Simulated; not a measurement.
Basis-set series for C₆H₁₄S, SMILES `CC(C)C(C)(C)S`. The species carries charge 0 and has multiplicity 1. All single points use the PBE0-D4/def2-TZVP geometry. It is one conformer, not always the lowest.

```tsv
functional	basis	functions	energy (Eh)	HOMO (eV)	LUMO (eV)
PBE0-D4	def2-SVP	172	-634.55783	-6.51	0.91
PBE0-D4	def2-QZVPP	832	-634.97478	-6.69	0.24
ωB97M-V	def2-SVP	172	-634.79642	-8.75	2.78
ωB97M-V	def2-QZVPP	832	-635.23002	-8.94	1.52
```

Q: Give the rows for def2-TZVPP. (Best estimate.)

A: The calculation gave: 
```
functional       basis  functions  energy (Eh)  HOMO (eV)  LUMO (eV)
   PBE0-D4  def2-TZVPP        424   -634.94915      -6.66       0.46
   ωB97M-V  def2-TZVPP        424   -635.20512      -8.91       2.14
```

Positive LUMOs are unbound and depend on the basis.

Results of the Gaussian-basis code of the program.

Wall-clock times of runs on this molecule (21 atoms): PBE0-D4/def2-TZVPP single point, 2.9 s; PBE0-D4/def2-TZVP relaxation, 17 s. They ran on one NVIDIA H100 GPU, with 2 threads of AMD EPYC 7R13. The hosts and some GPUs were shared with other jobs. The program was a development build.
